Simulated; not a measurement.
Reactions of BClH₃N, SMILES `NBCl`.

Calculated with an electronic-structure code (gas phase, PBE0-D4/def2-TZVP geometries, no zero-point term in ΔE). CBS: MP2 limit from def2 TZ/QZ plus the TZ coupled-cluster correction, frozen cores. This one scheme is used for every species, atoms too. No spin–orbit coupling; open shells (•) take unrestricted orbitals. Spin–orbit coupling would lower the free atoms: a little for B, Cl. Bonds to Se are less sure, by a few kJ/mol each and by 10 to 20 or more in all where they break to atoms, as the def2 sets lack core-valence functions. Scalar relativity is left out up to krypton. Each species was taken in one conformer, which may not be the lowest.

| reaction | CCSD/CBS(def2) (kcal/mol) | MP2/CBS(def2) (kcal/mol) |
| --- | --- | --- |
| `NBCl` → B• + Cl• + 3 H• + N• | 507.4 | 525.5 |
| `NBCl` + `OCOCO` → `NB(O)Cl` + `COCO` | -40.5 | -41.4 |
| `NBCl` + `B[SeH]` → `ClBB[SeH]` + NH₃ | 35.0 | 35.9 |
| `NBCl` + `F[C](F)F`• → `N[B]Cl`• + `FC(F)F` | -1.7 | -2.7 |
| `NBCl` + `[SiH3][SeH]` → `NB[Se][SiH3]` + HCl | 7.1 | 6.0 |
| `NBCl` + `OCS` → `SCOBCl` + NH₃ | -2.6 | -2.9 |
| `NBCl` + H• → `N[B]Cl`• + H₂ | 2.3 | 5.3 |
| `NBCl` → `N[B]Cl`• + H• | 112.4 | 110.5 |
| `NBCl` + Cl• → `N[B]Cl`• + HCl | 6.1 | 2.4 |
| `NBCl` + `B[SiH2]F` → `B[SiH](F)BCl` + NH₃ | 37.1 | 38.1 |

Q: Give the CCSD(T)/CBS values in the same order. (Best estimate.)

A: Computed: 515.0, -40.0, 34.7, -1.8, 6.5, -3.0, 2.5, 112.6, 5.0, 36.5 kcal/mol.

Largest T1 diagnostic: 0.014, for `F[C](F)F`•.

Wall times of runs on species here (2 to 11 atoms): PBE0-D4/def2-TZVP relaxation (18 runs), 0.15 to 33 s each; PBE0-D4/def2-TZVP vibrational analysis (14 runs), 0.15 s to 1.7 min each. They ran on 2 to 4 threads of various AMD EPYC, Arm Neoverse and Intel Xeon processors (where recorded). Some hosts were shared with other jobs. The program was a development build.
